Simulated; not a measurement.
`OC(O)[SiH3]` + `[NH2][Sc]([OH])[O][SiH3]` → `[NH2][Sc]([O][SiH3])[O][SiH3]` + `OCO`  (ligand exchange at the Si–C bond)

Isolated molecules relaxed with PBE0-D4/def2-TZVP; ΔE leaves out vibrations. CCSD(T)/CBS is the MP2 limit (def2-TZVPP, def2-QZVPP) plus CCSD(T) − MP2 in def2-TZVPP, frozen cores. This one scheme is used for every species. Functionals use def2-TZVPP. For Sc outer-core shells are correlated without core-valence functions, which leaves a few kJ/mol of doubt a bond. Scalar relativity is left out up to krypton. Each species was taken in one conformer, which may not be the lowest.

CCSD(T)/CBS gives -143.3 kJ/mol.

(1) Another level gave -133.4 kJ/mol. Which?
A. r2SCAN/def2-TZVPP
B. PBE0-D4/def2-TZVPP
C. MP2/def2-TZVPP
D. SCS-MP2/def2-TZVPP

Largest T1 diagnostic among the species: 0.015.

## Answers

(1) B. PBE0-D4 -133.4, r2SCAN -138.2, MP2/def2-TZVPP -146.1, SCS-MP2/def2-TZVPP -150.3 kJ/mol.

In def2-TZVPP, CCSD(T) changes the Hartree–Fock value by +25.9 kJ/mol (the triples alone add +3.6 kJ/mol) and MP2 changes it by +23.6 kJ/mol. From PBE to PBE0 (25 % exact exchange), in def2-TZVPP and without D4, ΔE moves by −9.5 kJ/mol.

CCSD(T)/CBS has its own doubt, a few kJ/mol and more with outer-core shells, so smaller differences from it don't rank the levels.

Wall-clock times of runs on species here: PBE0-D4/def2-TZVP vibrational analysis (3 runs), 63 s to 2.6 min each. They ran on 2 threads of AMD EPYC 7R13 or Arm Neoverse V1, plus one NVIDIA H100 GPU for 2 of the runs. Shared hosts and GPUs; development build.
